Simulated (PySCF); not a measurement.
A PySCF script (with the pyscf-properties extension) for the NMR shieldings of SMILES CN1[SiH2][CH]([GeH3])[SiH2]1, C₂H₁₁GeNSi₂, on a GFN2-xTB geometry:

```python
import basis_set_exchange as bse
import numpy as np
from pyscf import gto, dft
from pyscf.prop import nmr

atoms = """
C    -2.626652    0.485734    0.227358
N    -1.236856    0.339933   -0.108815
Si   -0.430824   -0.987234   -0.901254
C     1.152790    0.046042   -0.602853
Ge    2.550255   -0.813703    0.445695
Si    0.108661    1.367475    0.306787
H    -2.855971    0.038548    1.200706
H    -2.892864    1.542481    0.268258
H    -3.247241   -0.002727   -0.524713
H    -0.544285   -2.259085   -0.180616
H    -0.847755   -1.158972   -2.296791
H     1.596885    0.417140   -1.524731
H     3.192219   -1.961951   -0.284877
H     3.670164    0.129622    0.791909
H     2.051422   -1.366602    1.745325
H     0.319030    1.505295    1.750928
H     0.034023    2.690034   -0.322226
"""
names = dict.fromkeys(["C", "N", "Si", "Ge", "H"], "pcSseg-1")
basis = {el: gto.basis.parse(bse.get_basis(n, elements=[el], fmt="nwchem")) for el, n in names.items()}
mol = gto.M(atom=atoms, basis=basis, charge=0, verbose=0)
mf = dft.RKS(mol, xc="PBE0")
mf.grids.level = 2
mf.grids.alignment = dft.numint.BLKSIZE   # the property module wants whole blocks of grid points
mf.conv_tol = 1e-9
mf.kernel()

calc = nmr.RKS(mf)   # GIAO
C = mf.mo_coeff
Co = C[:, mf.mo_occ > 0]
resp = mf.gen_response(singlet=True, hermi=2)
def vind(x):   # induced exchange potential for any number of trial vectors
    d = np.einsum("pi,xij,qj->xpq", C, 2 * x.reshape(-1, C.shape[1], Co.shape[1]), Co, optimize=True)
    return np.einsum("xpq,pi,qj->xij", resp(d - d.transpose(0, 2, 1)), C, Co, optimize=True).ravel()
mo1, _ = nmr.rhf.solve_mo1(calc, with_cphf=vind)
sigma = calc.kernel(mo1)
for i, s in enumerate(sigma):   # ppm
    w = np.linalg.eigvalsh((s + s.T) / 2)
    print("%2d %-2s iso %8.1f  s11 %8.1f  s22 %8.1f  s33 %8.1f" % (i, mol.atom_pure_symbol(i), w.mean(), *w))
```

**Question.** Give the expected output.

**Answer.** 
```
 0 C  iso    152.1  s11    130.5  s22    135.3  s33    190.5
 1 N  iso    240.1  s11    204.3  s22    225.6  s33    290.5
 2 Si iso    363.9  s11    333.9  s22    337.3  s33    420.5
 3 C  iso    201.0  s11    177.6  s22    212.2  s33    213.3
 4 Ge iso   1553.3  s11   1479.0  s22   1486.1  s33   1694.7
 5 Si iso    363.9  s11    334.0  s22    337.3  s33    420.4
 6 H  iso     28.7  s11     23.5  s22     26.7  s33     35.9
 7 H  iso     29.2  s11     24.4  s22     27.0  s33     36.2
 8 H  iso     29.2  s11     24.4  s22     27.0  s33     36.2
 9 H  iso     26.4  s11     23.2  s22     25.1  s33     31.1
10 H  iso     26.3  s11     23.1  s22     23.8  s33     32.0
11 H  iso     31.3  s11     24.9  s22     29.6  s33     39.4
12 H  iso     28.0  s11     21.1  s22     22.7  s33     40.0
13 H  iso     28.0  s11     21.1  s22     22.7  s33     40.0
14 H  iso     28.0  s11     21.4  s22     23.5  s33     39.1
15 H  iso     26.4  s11     23.2  s22     25.1  s33     31.1
16 H  iso     26.3  s11     23.1  s22     23.8  s33     32.0
```

These numbers come from an equivalent density-fitted implementation of the same equations, which agrees with the script to about 0.01 ppm for H and up to a few tenths of a ppm for heavy atoms, so last digits may differ.

Relativistic effects, spin–orbit coupling among them, are left out; they matter for Ge and for the light atoms bonded to it.

Size and cost of the density-fitted run: 195 basis functions, 95 s wall time on 1 thread of an Intel Xeon, shared host; peak memory 0.81 GiB.
